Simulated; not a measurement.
The structure below was handed to an optimiser as a first guess. Ge2H6O2 (intended: SMILES [OH][GeH]([OH])[GeH3]), torsions set: H5-O1-Ge2-Ge4 = 120 deg, Ge4-Ge2-O3-H7 = 60 deg, O1-Ge2-Ge4-H8 = -120 deg.

```xyz
10

O     -1.2545    -0.5470    -1.5676
Ge    -0.5759     0.5230    -0.3051
O      0.3645     1.8348    -1.0763
Ge     0.8582    -0.7485     1.1283
H     -2.2345    -0.4968    -1.4351
H     -1.7293     1.1348     0.5305
H      1.0734     1.3660    -1.5845
H      0.3216    -0.6839     2.5810
H      2.2910    -0.1594     1.0777
H      0.8854    -2.2229     0.6511
```
Charge 0, spin multiplicity 1.

The numbers are results of PBE0/def2-TZVP, restricted as run, not measurements.

After 34 energy evaluations the energy has fallen by 5.24 kcal/mol and the intended bonds are there. The end point (C1): minimum. The set torsions now read 177, 54, -176°.

Final geometry:
```xyz
10

O     -0.9979    -0.6490    -1.5930
Ge    -0.6897     0.4126    -0.1936
O     -0.0226     1.9602    -0.7761
Ge     0.8827    -0.8389     1.1666
H     -1.6458    -0.2795    -2.1986
H     -2.0133     0.8466     0.4630
H      0.8133     1.8494    -1.2358
H      1.1625    -0.0735     2.4689
H      2.1996    -1.0058     0.3931
H      0.3109    -2.2222     1.5055
```

Bonds are judged by distance (1.2 times the sum of covalent radii, 1.32 for bridging hydrogen, 1.5 where pieces are held stiffly; atoms across a flat four-ring of two O, N, S or halogen bridges, and doubly bridged s-block atoms, are not joined).
